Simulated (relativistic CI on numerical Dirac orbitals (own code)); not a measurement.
# Electric-dipole lines of Mt VIII

These numbers are calculated, not measured: Dirac-Coulomb-Breit CI, separate exchange-only KLI orbitals for each configuration, a model potential for QED, unscaled Slater integrals (own radial code, finite nucleus).

Configurations in the expansion (outside the closed core [Xe] 4f14 5d10 5f14 6s2): 6p⁶6d², 6p⁶6d7s, 6p⁶7s², 6p⁶6d6f, 6p⁶7s7p, 6p⁶6d7p, 6p⁵6d³, 6p⁶6f7s, 6p⁶6f², 6p⁶7p², 6p⁶6d6g, 6p⁶6d7d, 6p⁶6d8s, 6p⁶5g7s, 6p⁶6f7p, 6p⁶5g². Levels of other configurations are missing.

```tsv
λ vac (Å)	Lower	Upper	A (s⁻¹)	E lower (cm⁻¹)	E upper (cm⁻¹)
151.54	6p⁶6d² ³F2 [1]	6p⁵6d³ ⁵G°2 [190]	3.04e+11	0	659873
155.52	6p⁶6d² ³F4 [5]	6p⁵6d³ ³G°5 [196]	1.05e+11	33700	676701
219.43	6p⁶6d² ³F3 [3]	6p⁵6d³ ³D°3 [147]	9.85e+10	22539	478273
226.92	6p⁶6d² ³P2 [4]	6p⁵6d³ ¹D°2 [146]	1.35e+11	31510	472189
228.09	6p⁶6d² ¹G4 [7]	6p⁵6d³ ³D°3 [150]	1.94e+11	54092	492514
229.73	6p⁶6d² ³P2 [4]	6p⁵6d³ ³D°2 [142]	1.32e+11	31510	466803
230.12	6p⁶6d² ³F3 [3]	6p⁵6d³ ³D°2 [139]	1.10e+11	22539	457096
230.69	6p⁶6d² ³F2 [1]	6p⁵6d³ ³G°3 [125]	1.62e+11	0	433491
231.64	6p⁶6d² ¹G4 [7]	6p⁵6d³ ¹G°4 [148]	2.25e+11	54092	485797
231.68	6p⁶6d² ³F2 [1]	6p⁵6d³ ³G°3 [123]	1.34e+11	0	431628
232.18	6p⁶6d² ³P2 [4]	6p⁵6d³ ³D°3 [141]	7.54e+10	31510	462215
233.13	6p⁶6d² ³F2 [1]	6p⁵6d³ ¹D°2 [121]	6.74e+10	0	428946
233.36	6p⁶6d² ³F4 [5]	6p⁵6d³ ³D°3 [141]	1.05e+11	33700	462215
234.47	6p⁶6d² ³F2 [1]	6p⁵6d³ ¹D°2 [120]	1.43e+11	0	426500
236.38	6p⁶6d² ³F4 [5]	6p⁵6d³ ³F°4 [138]	1.86e+11	33700	456755
240.25	6p⁶6d² ³F4 [5]	6p⁵6d³ ¹H°5 [136]	2.17e+11	33700	449935
244.63	6p⁶6d² ³F3 [3]	6p⁵6d³ ³G°4 [122]	1.15e+11	22539	431319
261.65	6p⁶6d² ¹G4 [7]	6p⁵6d³ ³G°5 [128]	1.04e+11	54092	436285
310.72	6p⁶6d7s ³D3 [12]	6p⁶6f7s ³F°4 [127]	6.97e+10	113592	435423
312.79	6p⁶6d² ¹G4 [7]	6p⁶6d6f ¹H°5 [73]	3.53e+10	54092	373793
```

Terms are leading LS components. Brackets give the number of a level in order of energy, since labels repeat. The list gives strong lines, with weight on those to low levels, without lines whose two gauges differ by over a factor of 2.5, among the lowest 200 of 257 levels, so that lines to higher ones, which can be the strongest, are missing. Levels whose partners in the same complex of configurations lie outside the list can be far off, and so can their lines. Rates are taken at the computed energies, electric ones in the length gauge.

At this charge configurations can still be misplaced by up to about 7 % of their energy. Terms inside the open d or f shell come out 10 to 20 % too wide with unscaled integrals. Levels and lines within the n = 5 or 6 shells can be off by up to 10 % or somewhat more, and those that change n by about 2 %, since core polarisation is missing.

LS names give the leading component of a level, which can be under half, so a name can repeat, a term be missing and a line seem to break the LS rules.

Cost: the calculation behind this needed 2.3 s on one thread (processor not recorded).
